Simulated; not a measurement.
Input (RPA@PBE/def2-QZVPP): A basis named .json is the Basis Set Exchange file of that set.

Input:
```yaml
crystal:
  periodic: [false, false, false]
  atoms:
    - {symbol: W, position_ang: [0.18774383, 0.02194714, 0.25092013]}
    - {symbol: O, position_ang: [1.39461519, -0.81431537, -0.57026527]}
    - {symbol: O, position_ang: [-0.69629403, -1.18117543, 1.02628591]}
    - {symbol: Cl, position_ang: [-1.14585957, 0.84351987, -1.30683853]}
basis:
  gaussian:
    orbitals: def2-QZVPP.json
hamiltonian:
  xc: pbe
total_charge: 1
magnetization: {spin_polarized: false}
correlation: {method: rpa, electrons: outside_noble_gas}
```

Output:

```
WARN dft: RAYON_NUM_THREADS=1 ignored (pool sized by the plan → 1); use --threads N
Functional definition: PBE
integrals: 0.73 GiB planned
1650 factors; integrals over basis functions are off by at most 1.2e-3 eV
mean field: 1.75 GiB planned
mean field evaluation 1: about -18396.7890 eV, gradient 1.4e2 eV
mean field evaluation 2: about -18396.7865 eV, gradient 1.4e2 eV
mean field evaluation 4: about -18427.0854 eV, gradient 4.9e1 eV
mean field evaluation 8: about -18432.0675 eV, gradient 8.2e0 eV
mean field evaluation 16: about -18432.1812 eV, gradient 9.8e-3 eV
mean field evaluation 32: about -18394.4255 eV, gradient 5.9e1 eV
mean field -18432.18118285 eV, -677.3701646886 hartree, gradient 6.7e-6 eV, S^2 0.000000; 1 other end points of the search recorded, 0 dependent functions left out
11 core orbitals not correlated
reference -18377.97057392 eV, -675.3779615557 hartree; 12, 12 occupied and 242, 242 virtual orbitals, 1650 factors
Total energy: -18417.85802933 eV, -676.8437985054 hartree
```
